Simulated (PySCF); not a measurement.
Ga(H)(Me)2(OMe2), C4H13GaO, singlet (GFN2-xTB optimised geometry):

```
19

Ga    -1.120    -0.551     0.000
H     -1.135    -1.277    -1.404
C     -1.469    -1.704     1.635
H     -1.161    -1.200     2.559
H     -0.940    -2.661     1.592
H     -2.532    -1.937     1.747
C     -1.473     1.449     0.000
H     -1.362     1.888     0.998
H     -2.493     1.674    -0.325
H     -0.803     1.993    -0.674
C      1.913    -1.215    -0.909
O      1.062    -0.551     0.000
C      1.748     0.089     1.054
H      2.493    -1.993    -0.402
H      1.264    -1.669    -1.658
H      2.595    -0.506    -1.390
H      2.426     0.857     0.667
H      2.319    -0.635     1.645
H      0.988     0.554     1.681
```

Method: PBE0/def2-SVP in PySCF 2.14.0.

**Question.** What are the frontier orbital energies and the dipole moment?

**Answer.** HOMO-2 -8.74 eV, HOMO-1 -6.99 eV, HOMO -6.88 eV, LUMO 0.92 eV, LUMO+1 1.37 eV; dipole moment 4.17 D.

On the same geometry PBE/def2-SVP (PySCF 2.14.0) gives HOMO-2 -7.06 eV, HOMO-1 -5.74 eV, HOMO -5.62 eV, LUMO 0.01 eV, LUMO+1 0.56 eV; dipole moment 4.04 D.

Meta-Löwdin charges at PBE0/def2-SVP: Ga1 0.40, H2 -0.13, C3 -0.53, H4 0.09, H5 0.10, H6 0.11, C7 -0.53, H8 0.09, H9 0.11, H10 0.10, C11 -0.08, O12 -0.30, C13 -0.08, H14 0.10, H15 0.13, H16 0.10, H17 0.10, H18 0.10, H19 0.13.
